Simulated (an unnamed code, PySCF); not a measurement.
CH4AlFS (SMILES C[S][AlH][F]), singlet, at a GFN2-xTB geometry (such geometries of metal compounds can be far from the true shape). Base run: CASSCF(4,4)/STO-3G (PySCF).

Input for PySCF:
```python
from pyscf import gto, scf, mcscf
import numpy

mol = gto.Mole()
mol.atom = '''
    Al    0.456183    0.084068    0.878073
    F    -0.073307    0.181246    2.431286
    H     1.962646    0.127285    0.681673
    S    -0.818375   -0.099130   -0.892552
    C     0.566961   -0.137658   -2.106960
    H     1.142128    0.782335   -2.052599
    H     0.106295   -0.229448   -3.084751
    H     1.210552   -0.992254   -1.918245
'''
mol.basis = 'sto-3g'
mol.charge = 0
mol.spin = 0
mol.verbose = 3
mol.build()

mf = scf.RHF(mol)
mf.kernel()
mc = mcscf.CASSCF(mf, 4, 4)
mc.fix_spin_(ss=0.0)
mc.kernel()
occ = numpy.linalg.eigvalsh(mc.fcisolver.make_rdm1(mc.ci, mc.ncas, mc.nelecas))[::-1]
ss = mc.fcisolver.spin_square(mc.ci, mc.ncas, mc.nelecas)[0]
print('natural occupations', occ.round(4), ' <S^2>', round(ss, 4))
```

Programs used: unnamed code, PySCF; a row that names a program was run with it.

Variants of this job, named by their change:

```csv
change,ΔE vs base (mEh),natural occupations,<S^2> of the state,outcome
base,0.000,1.99 1.98 0.02 0.01,0.00,converged
code = unnamed,-22.264,-,-,converged
orbitals = fixed (CASCI); correction = SC-NEVPT2,-112.4,2.00 1.99 0.01 0.00,0.00,converged
"active space = 2 electrons, 4 orbitals",4.958,1.98 0.02 0.00 0.00,0.00,converged
state_average = 2 states,2.751,-,-,converged
"code = unnamed; correction = SC-NEVPT2, all electrons",(withheld),-,-,converged
start = MP2 natural orbitals,(withheld),(withheld),0.00,converged
correction = SC-NEVPT2,-113.2,1.99 1.98 0.02 0.01,0.00,converged
"active space = 6 electrons, 7 orbitals",-23.035,1.99 1.97 1.96 0.04 0.03 0.01 0.00,0.00,converged
"active space = 2 electrons, 2 orbitals",-,-,-,not converged
orbitals = fixed (CASCI),(withheld),2.00 1.99 0.01 0.00,0.00,converged
```

Some entries are withheld; supply them.


- code = unnamed; correction = SC-NEVPT2, all electrons, ΔE vs base (mEh): -120.5
- start = MP2 natural orbitals, ΔE vs base (mEh): -17.497
- start = MP2 natural orbitals, natural occupations: 1.98 1.97 0.03 0.02
- orbitals = fixed (CASCI), ΔE vs base (mEh): 9.881

Active orbitals are taken around the Fermi level unless the row says otherwise; CASSCF can end in different local minima, and two programs can end on different orbitals. State-averaged rows give the lowest state.
